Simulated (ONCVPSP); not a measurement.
## Pseudopotential generation for cerium (Ce): ONCV, LDA (Perdew-Wang 92), scalar-relativistic.

```json
{"Element": "Ce (Z = 58)", "Generator": "ONCVPSP 4.0.1", "Type": "optimised norm-conserving Vanderbilt (ONCV)", "Functional": "LDA (Perdew-Wang 92)", "Relativity": "scalar-relativistic", "Frozen core": "[Kr]", "Valence charge": "22", "Reference configuration": "4d10 4f1 5s2 5p6 5d1 6s2", "Partial waves": "5s+6s: rc 2.15 bohr, ncon 4, nbas 7, qcut 5 1/bohr, 2 projectors; 5p: rc 1.85 bohr, ncon 4, nbas 7, qcut 3.6 1/bohr, 2 projectors, debl 1 Ha; 4d+5d: rc 1.10 bohr, ncon 5, nbas 10, qcut 12.2 1/bohr, 2 projectors; 4f: rc 1.45 bohr, ncon 4, nbas 9, qcut 11.9 1/bohr, local", "Local potential": "the f channel", "Core correction": "Teter function, fcfact 5.25, rcfact 1.55"}
```

All-electron outer shells of the reference configuration (LDA (PZ), scalar-relativistic, ld1.x):

| shell | level (eV) | outermost node (bohr) | outermost maximum (bohr) |
| --- | --- | --- | --- |
| 4p | -210.63 | 0.33 | 0.62 |
| 4d | -110.44 | 0.31 | 0.66 |
| 5s | -40.72 | 0.75 | 1.37 |
| 5p | -23.30 | 0.81 | 1.53 |
| 4f | -5.61 | – | 0.71 |
| 6s | -3.89 | 1.81 | 3.68 |
| 5d | -3.18 | 0.92 | 2.18 |

(1) Is a potential produced?

Results:

(1) No. ONCVPSP 4.0.1 stopped with "test_data: rc < rc(lloc) for l = 2. Not allowed.": the input breaks a rule of the program: no channel may have a smaller radius than the local channel.

Cost: the ONCVPSP run behind this lasted 0.02 s of wall time on one thread (processor not recorded).
